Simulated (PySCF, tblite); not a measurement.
Isomers of [C6H14O2P]- (charge -1), one GFN2-xTB conformer each. Single-point energies are computed at PBE0/pcSseg-1 (PySCF, gas phase, no added dispersion term), electronic only.

Task: Rank them by PBE0/pcSseg-1 energy, lowest first (kcal/mol).
A. `[CH3:1][CH2:2][CH2:3][P@:4](=[O:5])([O-:6])[CH:7]([CH3:8])[CH3:9]` (charge -1) with C1–C2–C3–P4 176°, C2–C3–P4–O5 59°, C3–P4–C7–C8 -179°
B. `[CH3:1][CH2:2][C:3]([CH3:4])([CH3:5])[P@:6]([CH3:7])(=[O:8])[O-:9]` (charge -1) with C1–C2–C3–C4 -59°, C2–C3–P6–C7 51°
C. `[CH3:1][CH2:2][P@@:3](=[O:4])([O-:5])[C:6]([CH3:7])([CH3:8])[CH3:9]` (charge -1) with C1–C2–P3–O4 -65°
D. `[CH3:1][CH2:2][CH2:3][P:4](=[O:5])([O-:6])[CH2:7][CH2:8][CH3:9]` (charge -1) with C1–C2–C3–P4 180°, C2–C3–P4–O5 66°, C3–P4–C7–C8 180°, P4–C7–C8–C9 180°
E. `[CH3:1][CH:2]([CH3:3])[P:4](=[O:5])([O-:6])[CH:7]([CH3:8])[CH3:9]` (charge -1) with C1–C2–P4–O5 -66°, C2–P4–C7–C8 -61°

Result: C (0.0), B (0.1), E (0.7), A (1.4), D (1.9).

Neighbours under 5.0 kcal/mol apart (CC[P@@](=O)([O-])C(C)(C)C and CCC(C)(C)[P@](C)(=O)[O-]; CCC(C)(C)[P@](C)(=O)[O-] and CC(C)P(=O)([O-])C(C)C; CC(C)P(=O)([O-])C(C)C and CCC[P@](=O)([O-])C(C)C; CCC[P@](=O)([O-])C(C)C and CCCP(=O)([O-])CCC) can change places with a better method, another conformer or zero-point energy. GFN2-xTB itself gives, in the same order: 0.0, 1.5, 0.8, 2.3, 3.6. Both levels put the same isomer lowest; measured from each level's own lowest isomer, the values differ by up to 1.7 kcal/mol (CCCP(=O)([O-])CCC: 3.6 against 1.9).

Task: What happens when harmonic zero-point energies from GFN2-xTB frequencies are added?

Result: 
```csv
SMILES,ZPE (kcal/mol),electronic (kcal/mol),with ZPE (kcal/mol)
CC[P@@](=O)([O-])C(C)(C)C,120.9,0.0,0.0
CCC(C)(C)[P@](C)(=O)[O-],121.0,0.1,0.2
CC(C)P(=O)([O-])C(C)C,121.2,0.7,1.0
CCC[P@](=O)([O-])C(C)C,121.4,1.4,1.8
CCCP(=O)([O-])CCC,121.5,1.9,2.5
```

The zero-point energies span 0.6 kcal/mol. The order is unchanged.

Task: As an exercise, what shares would exp(−E/RT) give at 1000 K from these electronic energies alone (no entropy, no degeneracies)?

Result: RT = 1.987 kcal/mol: CC[P@@](=O)([O-])C(C)(C)C 28.5 %, CCC(C)(C)[P@](C)(=O)[O-] 26.7 %, CC(C)P(=O)([O-])C(C)C 19.7 %, CCC[P@](=O)([O-])C(C)C 14.0 %, CCCP(=O)([O-])CCC 11.2 %.

Wall times with 23 atoms in the input, where recorded: PBE0/pcSseg-1 NMR shielding in PySCF (5 runs), 51 s to 3.1 min each. They ran on one thread of Arm Neoverse V1 or Intel Xeon Platinum 8488C (where recorded). Some hosts were shared with other jobs, which can slow a run.
